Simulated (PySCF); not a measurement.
Match the calculated data to a structure.

All candidates are C5H9BO3.

| technique | computed result |
| --- | --- |
| Triplet | lowest triplet excitation (Tamm–Dancoff): 2.78 eV [TDA PBE0/def2-SVPD] |
| Dipole | 5.09 D [PBE0/def2-SVPD] |
| 1H NMR | chemical shifts (computed TMS as zero) by class: 7.76 (1 H), 6.11 (1 H), 3.78 (2 H), 3.73 (2 H), 3.40 (3 H) ppm [GIAO PBE0/pcSseg-1] |
| Rotational structure | rotational constants A, B, C: 4.672, 0.898, 0.772 GHz [PBE0-D3(BJ)/def2-SVP] |
| Polarisability | 88.1 au [PBE0/def2-SVPD] |
| UV, strongest line | among the 10 lowest singlet transitions: S4 at 5.48 eV (226 nm, f = 0.138) [TDDFT PBE0/def2-SVPD] |
| 13C NMR | chemical shifts (computed TMS as zero) by class: 198.3 (1 C), 186.4 (1 C), 103.4 (1 C), 74.4 (1 C), 58.9 (1 C) ppm [GIAO PBE0/pcSseg-1] |

The electronic properties come from PySCF, for the isolated species, density fitting. Levels stand in brackets. One conformer (not necessarily the lowest) at the PBE0-D3(BJ)/def2-SVP geometry, without solvent, vibrations or thermal averaging. NMR values are class means; diastereotopic atoms form classes of their own.

Problem. Which candidate is it?
A. `COC[B@@H-]1OC=CC=[O+]1`
B. `CCOC1=CO[BH2-][O+]=C1`
C. `COCC1=[O+][BH2-]OC=C1`

Solution. C. It is `COCC1=[O+][BH2-]OC=C1`. Numbering: `[CH3:1][O:2][CH2:3][C:4]1=[O+:5][BH2-:6][O:7][CH:8]=[CH:9]1`. 5 carbons fall into 5 classes; from least to most shielded: carbon bonded to 2 C and O [C4] (198.3 ppm), vinylic carbon bearing oxygen [C8] (186.4 ppm), alkene CH carbon [C9] (103.4 ppm), chain sp3 carbon bound to oxygen [C3] (74.4 ppm), methoxy carbon [C1] (58.9 ppm). Hydrogen classes from least to most shielded: 1 H on a vinylic carbon bearing oxygen, C8 (7.76 ppm), 1 H on an alkene CH carbon, C9 (6.11 ppm), 2 H on an sp3 carbon bound to oxygen, C3 (3.78 ppm), 2 H on a four-coordinate boron, B6 (3.73 ppm), 3 H on a methoxy carbon, C1 (3.40 ppm, a mean of values up to 0.6 ppm apart in this geometry). The optimised geometry has point group C1 and is an asymmetric top.

The others, at the same levels:
- `CCOC1=CO[BH2-][O+]=C1` fails: it has 4 carbon classes against 5; its computed 13C shifts are 173.9 (2 C), 146.7 (1 C), 63.2 (1 C), 16.7 (1 C) ppm and 1H shifts are 7.68 (2 H), 3.55 (2 H), 3.41 (2 H), 1.42 (3 H) ppm.
- `COC[B@@H-]1OC=CC=[O+]1` fails: it has 4 carbon classes against 5; its computed 13C shifts are 186.9 (2 C), 106.0 (1 C), 74.6 (1 C), 62.0 (1 C) ppm, 1H shifts are 7.65 (2 H), 5.21 (1 H), 3.96 (1 H), 3.22 (3 H), 2.71 (1 H), 2.64 (1 H) ppm and rotational constant A is 2.600 GHz (against 4.672 GHz).

Each candidate is one conformer, not necessarily the lowest. Dipoles, sizes and rotational constants follow the conformer. The torsions of the flexible species, by atom-mapped SMILES:
- `[CH3:1][O:2][CH2:3][C:4]1=[O+:5][BH2-:6][O:7][CH:8]=[CH:9]1`: C1–O2–C3–C4 -176°, O2–C3–C4–O5 -172°
- `[CH3:1][CH2:2][O:3][C:4]1=[CH:5][O:6][BH2-:7][O+:8]=[CH:9]1`: C1–C2–O3–C4 178°, C2–O3–C4–C5 164°
- `[CH3:1][O:2][CH2:3][B@@H-:4]1[O:5][CH:6]=[CH:7][CH:8]=[O+:9]1`: C1–O2–C3–B4 -178°, O2–C3–B4–O5 58°

Wall time of the runs with 18 atoms in the input: PBE0/pcSseg-1 NMR shielding (3 runs), 99 s to 1.9 min each; PBE0-D3(BJ)/def2-SVP geometry optimisation (2 runs), 3.2 to 10 min each; TDDFT PBE0/def2-SVPD, 7.5 min. They ran on one thread of Intel Xeon at 2.5 GHz. Each time covers all that its run computed. The hosts were shared with other jobs.
